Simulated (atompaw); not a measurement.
Ranking PAW (atompaw) potentials for einsteinium (Es)

All share these settings but for the change named:

- Element: einsteinium (Es)
- Generator: atompaw 4.2.0.5
- Type: PAW
- Functional: LDA (PW92)
- Relativity: scalar-relativistic
- Frozen core: [Xe] 4f14 5d10
- Valence charge: 21
- Reference configuration: 5f11 6s2 6p6 6d0 7s1 7p0 (charge +1)
- Partial waves: 6s (bound): rc 2.40 bohr; 7s (bound): rc 3.00 bohr; 6p (bound): rc 1.75 bohr; 7p (bound, empty): rc 3.00 bohr; 6d (bound, empty): rc 3.00 bohr; 6d channel at 1.25 Ry: rc 3.00 bohr; 5f (bound): rc 1.15 bohr; 5f channel at 3.75 Ry: rc 1.15 bohr
- Local potential: bessel scheme, radius 2.45 bohr
- Core correction: smooth core density matched at 2.20 bohr
- Augmentation charge: sinc compensation charge, radius 3.00 bohr; PAW radius 3.00 bohr; waves and projectors: custom rrkj vanderbiltortho

Cutoff: the first of the cutoffs (Ry, on a coarse ladder) from which the occupation-weighted sum of valence levels, in a spherical-Bessel basis at the reference potential, stays within 10 and 1 mRy of its value at 400 Ry; the density cutoff is not measured.

The base gives 160 Ry.

Of 9 variants that were run, those that failed, showed a ghost or another fault, or gave nearly equal values are left out.

Problem. Rank these variants from softest to hardest (loose cutoff).
A. all radii scaled by about 0.88 (s 2.12, p 1.54, d 2.64, f 1.02 bohr); local potential bessel scheme, radius 2.16 bohr; augmentation sinc compensation charge, radius 2.64 bohr; PAW radius 2.64 bohr; waves and projectors: custom rrkj vanderbiltortho; core correction smooth core density matched at 1.94 bohr
B. all radii scaled by about 1.22 (s 2.94, p 2.14, d 3.68, f 1.40 bohr); local potential bessel scheme, radius 3.00 bohr; augmentation sinc compensation charge, radius 3.68 bohr; PAW radius 3.68 bohr; waves and projectors: custom rrkj vanderbiltortho; core correction smooth core density matched at 2.70 bohr
C. all radii scaled by about 1.09 (s 2.62, p 1.92, d 3.28, f 1.26 bohr); local potential bessel scheme, radius 2.68 bohr; augmentation sinc compensation charge, radius 3.28 bohr; PAW radius 3.28 bohr; waves and projectors: custom rrkj vanderbiltortho; core correction smooth core density matched at 2.40 bohr

Solution. B (100 Ry), C (140 Ry), A (200 Ry).

Run times: 4 timed runs behind this needed 12 to 19 s of wall time each, on one thread (processor not recorded).
